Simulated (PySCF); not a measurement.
How the electrostatic solvation energy scales with the dielectric constant

System: C$_{2}$H$_{4}$BrClSi (SMILES C=C[SiH](Cl)Br), singlet, at a GFN2-xTB geometry. Level: PySCF with HF/6-31G. Sums are taken with unrounded values, so a last digit can differ.

IEF-PCM at a fixed geometry gives E(solvent) - E(gas) = -4.67 kcal/mol in acetonitrile (ε = 35.688). Other solvents: methanol (ε = 32.613), 2-propanol (ε = 19.264), tetrahydrofuran (ε = 7.4257).

### Question
Estimate the other solvents by scaling with f(ε) = (ε - 1)/(2ε + 1) (Onsager, for a dipole).

### Answer
f = 0.4793 for acetonitrile; each estimate is -4.67 × f(ε)/0.4793.
| solvent | f(ε) | estimate (kcal/mol) | IEF-PCM run (kcal/mol) |
|---|---|---|---|
| methanol | 0.4774 | -4.65 | -4.65 |
| 2-propanol | 0.4621 | -4.50 | -4.49 |
| tetrahydrofuran | 0.4054 | -3.95 | -3.90 |
The scaling leaves out higher multipoles, the cavity's shape and the solute's polarisation. Cavity and dispersion terms are in neither column.
